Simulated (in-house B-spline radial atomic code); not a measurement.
Orbital energies and mean radii along the 33-electron series, configuration 1s2 2s2 2p6 3s2 3p6 3d10 4s2 4p1/2(2) 4p3/2(1). The effective charge is n√(-2ε), a non-relativistic measure. Computed with a radial B-spline atomic code at the basis-set limit: Dirac-Hartree-Fock, jj configuration that fills j = l - 1/2 first, finite nuclei.

For ions that NIST doesn't list, the configuration is carried over from the isoelectronic series.

```
  ion    Z  energy of 3p1/2 (Eh)  mean radius of 3p1/2 (bohr)  energy of 3d3/2 (Eh)  mean radius of 3d3/2 (bohr)  effective charge of 3p1/2
Lr70+  103               -440.86                      0.11295               -354.84                      0.11344                     89.082
Rf71+  104                  -454                      0.11109               -364.21                      0.11201                     90.399
Db72+  105               -467.45                      0.10925                -373.7                      0.11061                     91.728
Sg73+  106                     ?                            ?                     ?                            ?                          ?
Bh74+  107                     ?                            ?                     ?                            ?                          ?
Hs75+  108               -509.76                      0.10391               -402.95                      0.10658                      95.79
Mt76+  109               -524.56                      0.10217               -412.97                      0.10529                      97.17
Ds77+  110                     ?                            ?                     ?                            ?                          ?
Rg78+  111               -555.28                     0.098771               -433.39                      0.10279                     99.975
Cn79+  112               -571.23                       0.0971                -443.8                      0.10158                      101.4
Fl81+  114               -604.39                     0.093813               -465.03                     0.099224                      104.3
Mc82+  115               -621.64                     0.092194               -475.84                     0.098081                     105.78
Lv83+  116               -639.37                     0.090591               -486.78                     0.096959                     107.28
Ts84+  117               -657.59                     0.089002               -497.86                     0.095859                      108.8
Og85+  118               -676.33                     0.087427               -509.08                     0.094778                     110.34
```

Problem. Fill in the row of Sg73+.

Solution. energy of 3p1/2 (Eh): -481.22; mean radius of 3p1/2 (bohr): 0.10745; energy of 3d3/2 (Eh): -383.32; mean radius of 3d3/2 (bohr): 0.10924; effective charge of 3p1/2: 93.07.

Problem. Fill in the row of Bh74+.

Solution. energy of 3p1/2 (Eh): -495.32; mean radius of 3p1/2 (bohr): 0.10566; energy of 3d3/2 (Eh): -393.07; mean radius of 3d3/2 (bohr): 0.10789; effective charge of 3p1/2: 94.423.

Problem. Fill in the row of Ds77+.

Solution. energy of 3p1/2 (Eh): -539.72; mean radius of 3p1/2 (bohr): 0.10046; energy of 3d3/2 (Eh): -423.11; mean radius of 3d3/2 (bohr): 0.10403; effective charge of 3p1/2: 98.565.

Problem. How does the screening of 3p1/2 change?

Solution. Z less the effective charge goes from 13.92 at Z = 103 to 7.66 at Z = 118.

Time and hardware: 15 timed runs behind this took 0.3 to 0.51 s of wall time each (median 0.48 s), on one thread (processor not recorded).
